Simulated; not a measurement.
Cm IV, configuration [Rn] 5f6 7p1 (not the ground configuration).

All-electron calculation, Dirac Kohn-Sham, PBEsol, spin-unpolarised, spherical densities, finite nucleus; open shells are shared between the two j in proportion to 2j + 1; Fermi nuclear charge, rms radius 5.8153 fm. Program: a radial shooting solver on a logarithmic mesh with Libxc functionals.

Energy parts (eV):
total: -852528.72
kinetic: 1067881.57
electron-nucleus: -2219311.50
Hartree: 312763.04
exchange-correlation: -13861.83

Orbitals (lengths in bohr, moments of r in powers of bohr; <r^-3> diverges for s and p1/2; r(max) is where P^2 peaks):
| orbital | occ. | eigenvalue (eV) | <1/r> | <r^-3> | <r> | r(max) |
|---|---|---|---|---|---|---|
| 1s1/2 | 2 | -128354.4 | 132.3 | - | 0.01281 | 0.007514 |
| 2s1/2 | 2 | -24398.52 | 33.80 | - | 0.05292 | 0.04548 |
| 2p1/2 | 2 | -23595.18 | 33.82 | - | 0.04255 | 0.03202 |
| 2p3/2 | 4 | -18858.67 | 23.94 | 41280 | 0.05334 | 0.04149 |
| 3s1/2 | 2 | -6270.513 | 12.24 | - | 0.1380 | 0.1286 |
| 3p1/2 | 2 | -5897.020 | 12.16 | - | 0.1292 | 0.1187 |
| 3p3/2 | 4 | -4793.587 | 9.545 | 10430 | 0.1486 | 0.1374 |
| 3d3/2 | 4 | -4198.679 | 9.450 | 1865 | 0.1278 | 0.1052 |
| 3d5/2 | 6 | -3980.257 | 8.945 | 1398 | 0.1334 | 0.1102 |
| 4s1/2 | 2 | -1663.809 | 5.255 | - | 0.2988 | 0.2856 |
| 4p1/2 | 2 | -1491.896 | 5.150 | - | 0.2962 | 0.2810 |
| 4p3/2 | 4 | -1197.919 | 4.250 | 2818 | 0.3338 | 0.3168 |
| 4d3/2 | 4 | -923.7024 | 4.075 | 477.5 | 0.3287 | 0.3038 |
| 4d5/2 | 6 | -870.4179 | 3.897 | 347.8 | 0.3397 | 0.3139 |
| 4f5/2 | 6 | -509.2675 | 3.647 | 88.22 | 0.3250 | 0.2641 |
| 4f7/2 | 8 | -494.8766 | 3.581 | 82.08 | 0.3303 | 0.2685 |
| 5s1/2 | 2 | -404.5393 | 2.366 | - | 0.6138 | 0.5864 |
| 5p1/2 | 2 | -335.2594 | 2.257 | - | 0.6346 | 0.6003 |
| 5p3/2 | 4 | -261.7378 | 1.918 | 702.2 | 0.7139 | 0.6728 |
| 5d3/2 | 4 | -159.6393 | 1.701 | 100.8 | 0.7873 | 0.7184 |
| 5d5/2 | 6 | -148.6071 | 1.632 | 72.24 | 0.8145 | 0.7415 |
| 6s1/2 | 2 | -86.4910 | 1.013 | - | 1.327 | 1.227 |
| 6p1/2 | 2 | -65.3169 | 0.9103 | - | 1.458 | 1.325 |
| 6p3/2 | 4 | -52.3045 | 0.7739 | 120.1 | 1.671 | 1.511 |
| 5f5/2 | 2.57143 | -38.8325 | 1.152 | 9.807 | 1.141 | 0.9010 |
| 5f7/2 | 3.42857 | -37.3074 | 1.125 | 8.926 | 1.168 | 0.9179 |
| 7p1/2 | 0.333333 | -20.6603 | 0.3703 | - | 3.428 | 3.184 |
| 7p3/2 | 0.666667 | -18.3569 | 0.3307 | 22.38 | 3.808 | 3.590 |

The highest occupied level is 7p3/2 at -18.357 eV. The density falls to 0.001 e/bohr^3 at r = 4.48 bohr. Summed over all electrons, <r^2> = 61.52 bohr^2, which gives a Langevin (diamagnetic) susceptibility term of -48.7 x 10^-6 cm^3/mol. The electron density at the nucleus is 8.659e+06 e/bohr^3.

The calculation behind this took 0.19 s of wall time on one thread (processor not recorded).
